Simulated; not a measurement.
Task: These are the eigenvalues of the occupied orbitals of an atom or ion with whole-number occupations (eV). Calculated with a radial shooting solver on a logarithmic mesh with Libxc functionals: Dirac Kohn-Sham, PBE, spin-unpolarised, spherical densities, finite nucleus; Fermi nuclear charge, rms radius of each element as measured or else 0.836 A^(1/3) + 0.57 fm.

1s1/2: -174657.8
2s1/2: -35802.22
2p1/2: -34854.41
2p3/2: -26020.89
3s1/2: -10340.03
3p1/2: -9883.155
3p3/2: -7760.207
3d3/2: -7045.248
3d5/2: -6665.513
4s1/2: -3687.983
4p1/2: -3467.703
4p3/2: -2861.934
4d3/2: -2518.198
4d5/2: -2415.401
4f5/2: -1966.706
4f7/2: -1936.332
5s1/2: -1686.747
5p1/2: -1586.831
5p3/2: -1390.622
5d3/2: -1238.106
5d5/2: -1204.986

Which element is it, and in what charge state? The configuration may be excited.

Result: Z = 108, hassium, charge +36: Hs36+ in [Kr] 4d10 4f14 5s2 5p(1/2: 1, 3/2: 4) 5d(3/2: 4, 5/2: 1). The list shows which subshells hold electrons but not how many an open one holds; the 1s level, -6418.6 hartree, gives Z - s = 113.3 by -(Z - s)^2/2, which with screening and relativity narrows Z to a few neighbours, and the depths of the outer levels then fix element, charge and occupations together.

The run behind this took 0.16 s (wall time) on one thread (processor not recorded).
